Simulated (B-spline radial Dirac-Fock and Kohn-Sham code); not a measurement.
# Internal conversion coefficients of Rg at 10.3 keV

Z = 111 (roentgenium), transition energy 10.3 keV. Calculated with a B-spline atomic structure program, using a Dirac-Hartree-Slater potential of the neutral atom with a Latter tail (no hole, which puts coefficients of high multipoles low close above an edge), finite nucleus with surface currents. The K shell is not open to conversion at this energy. Subshells that would emit electrons below 1 keV are left out.

```
subshell  electron energy (keV)    E1    M1        M3        M4        M5
      M3                   3.09  2.97  12.8  5.01e+09  1.95e+12  1.91e+14
      M4                   3.84  4.14  2.67  4.27e+07  7.65e+09  4.30e+11
      M5                   4.28  5.26  1.18  1.67e+08  1.12e+12  8.23e+14
   total                         17.5  2320  7.71e+09  4.70e+12  1.70e+15
```

Q: For a pure M1 transition, what fraction of decays emits a photon?

A: 1/(1 + α) = 0.000431 with the total α = 2320; the total includes the outer subshells that are not listed.
